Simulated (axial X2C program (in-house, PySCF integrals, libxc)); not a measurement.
## Which molecule has these constants?

All values come from calculations with an in-house relativistic program for diatomic molecules, spin-free (one-electron X2C) or two-component (2c: spin–orbit coupling with atomic mean-field Coulomb and Gaunt terms, which also bring small scalar terms), in Dyall basis sets with cores contracted in-house; open shells are unrestricted.

A two-component PBE0 calculation in a Dyall 3-zeta basis gave Re = 1.731 Å, ωe = 1960.4 cm⁻¹, De = 2.60 eV, dipole magnitude 0.95 D, Ω = 1/2.

Question: Which molecule is it?
A. LvH
B. SgH
C. FrH
D. DbH
E. CnH

Answer: B. The others have CnH 1.649 Å and 1815.1 cm⁻¹ (Ω = 1/2); LvH 2.015 Å and 1386.8 cm⁻¹ (Ω = 3/2); FrH 2.515 Å and 906.0 cm⁻¹ (Ω = 0); DbH 1.805 Å and 1772.7 cm⁻¹ (Ω = 2).

Each entry is the lowest single determinant of a limited PBE0 search at one distance. De goes to single-determinant-based atoms at the same level (for ions the charge split of lowest energy) and is withheld (n/a) where an atom does not fit its ground term or J level. Main or longest-lived isotopes. One determinant is a doubtful description, or other states lie close, for SgH, DbH; these need not be ground states, and all values refer to the states named. With several unpaired electrons the Ω given is that of one determinant, not necessarily of the lowest component. The functionals have no current term, which raises determinants with orbital currents.

Cost: 5 timed runs behind this (inputs of 2 atoms) took 4.9 to 22 s of wall time each (median 11 s), on one thread of various Arm Neoverse and Intel Xeon processors. The hosts were shared, so the times are rough.
